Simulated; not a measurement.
Cf3+, configuration [Rn] 5f9.

All-electron calculation, Dirac Kohn-Sham, PBE, spin-unpolarised, spherical densities, point nucleus; open shells are shared between the two j in proportion to 2j + 1. Program: a radial shooting solver on a logarithmic mesh with Libxc functionals.

Energy parts (eV):
total: -900902.28
kinetic: 1150898.88
electron-nucleus: -2367140.56
Hartree: 330003.95
exchange-correlation: -14664.55

Orbitals (lengths in bohr, moments of r in powers of bohr; r(max) is where P^2 peaks):
orbital     occ.  eigenvalue (eV)    r(max)   <1/r>
1s1/2          2        -135483.3  0.007182   139.0
2s1/2          2        -25950.98   0.04389   35.63
2p1/2          2        -25060.52   0.03074   35.45
2p3/2          4        -19787.22   0.04050   24.53
3s1/2          2        -6701.585    0.1244   12.84
3p1/2          2        -6299.429    0.1147   12.71
3p3/2          4        -5064.050    0.1340   9.808
3d3/2          4        -4448.893    0.1025   9.712
3d5/2          6        -4208.324    0.1075   9.171
4s1/2          2        -1790.089    0.2760   5.502
4p1/2          2        -1606.063    0.2716   5.380
4p3/2          4        -1273.806    0.3081   4.387
4d3/2          4        -987.7911    0.2949   4.213
4d5/2          6        -928.2672    0.3050   4.022
4f5/2          6        -551.4948    0.2557   3.778
4f7/2          8        -535.1815    0.2600   3.706
5s1/2          2        -430.2650    0.5642   2.485
5p1/2          2        -355.6221    0.5771   2.369
5p3/2          4        -271.1494    0.6503   1.991
5d3/2          4        -163.0039    0.6912   1.773
5d5/2          6        -150.4379    0.7143   1.698
6s1/2          2         -84.3238     1.183   1.045
6p1/2          2         -61.9821     1.281  0.9308
6p3/2          4         -48.1008     1.483  0.7737
5f5/2    3.85714         -33.5381    0.8574   1.194
5f7/2    5.14286         -31.7994    0.8748   1.161
6d3/2          0         -23.9507     1.939  0.5476
7s1/2          0         -23.8968     2.775  0.4227
6d5/2          0         -22.8867     2.026  0.5230

The highest occupied level is 5f7/2 at -31.799 eV. For comparison, the ionisation energy in NIST's Atomic Spectra Database is 37.7 eV (semi-empirical). In exact Kohn-Sham theory the highest level is minus the ionisation energy, but local and semilocal functionals leave it too shallow, through self-interaction and a potential that decays too fast; potentials with the right tail come closer. Summed over all electrons, <r^2> = 49.26 bohr^2, which gives a Langevin (diamagnetic) susceptibility term of -39 x 10^-6 cm^3/mol. The density falls to 0.001 e/bohr^3 at r = 3.39 bohr.

Beside tabulated values, note that spin-unpolarised runs miss the spin-polarisation part of the exchange energy of open shells.

The run behind this needed 0.29 s of wall time on one thread (processor not recorded).
